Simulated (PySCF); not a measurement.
## Substituent effects on heavy-element NMR

GIAO PBE0/pcSseg-1 with x2c-TZVPall-2c (s decontracted) on the heavy atoms, X2C, PBE0-D3(BJ)/def2-SVP geometries, gas phase, PySCF. M is the heaviest atom of each compound, L the lightest kind of atom bonded to it; the spin change is spin–orbit less spin-free X2C; one conformer each, equivalent atoms averaged; a dash stands where the basis or a missing run makes a value unusable.

Known, with spin–orbit coupling:
```
 compound  M  σ(M), ppm  δ(M), ppm (reference)  L  σ(L), ppm  spin change at L, ppm  size of Vzz(M), au  ρ(M) less the first compound's, bohr⁻³
W(CMe)Me3  W       1074          7355 (W(CO)6)  C     -168.3                  -27.4                0.28                                       –
```

Fill in the table for: W(CMe)Cl3; W(CMe)(NH2)3.

Answers


| compound | M | σ(M), ppm | δ(M), ppm (reference) | L | σ(L), ppm | spin change at L, ppm | size of Vzz(M), au | ρ(M) less the first compound's, bohr⁻³ |
| --- | --- | --- | --- | --- | --- | --- | --- | --- |
| W(CMe)Cl3 | W | 2434 | 5984 (W(CO)6) | C | -202.4 | -56.5 | 3.03 | -18.2 |
| W(CMe)(NH2)3 | W | 3950 | 4456 (W(CO)6) | C | -123.8 | -24.1 | 4.92 | -7.4 |

Time and hardware: 6 timed runs behind this (inputs of 9 to 18 atoms) took 1.9 to 12 min of wall time each (median 5.7 min), on one thread of Arm Neoverse V1. The hosts were shared with other jobs, which can slow a run.
